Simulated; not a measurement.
Harmonic frequencies (cm⁻¹) at PBE0-D4/def2-TZVP from the program: 44, 75, 108, 123, 202, 274, 302, 547, 612, 638, 864, 1058, 1087, 1217, 1373, 1430, 1663, 3035, 3075, 3530, 3608.

Each molecule was computed in one conformer, which needn't be the lowest.

(1) Which molecule is it?
A. `N=C(F)[SiH](F)[SiH3]`
B. `Cl[CH2][ZnH]`
C. `N[CH2][Al]([Cl])[I]`
D. `[GeH3][CH]1[CH2][GaH]1`

## Answers

(1) C.

Wall-clock times of runs on species here: PBE0-D4/def2-TZVP vibrational analysis (4 runs), 59 s to 3.8 min each. They ran on 2 to 4 threads of Arm Neoverse V2 or Intel Xeon at 2.6 GHz (where recorded). Some shared hosts; development build.
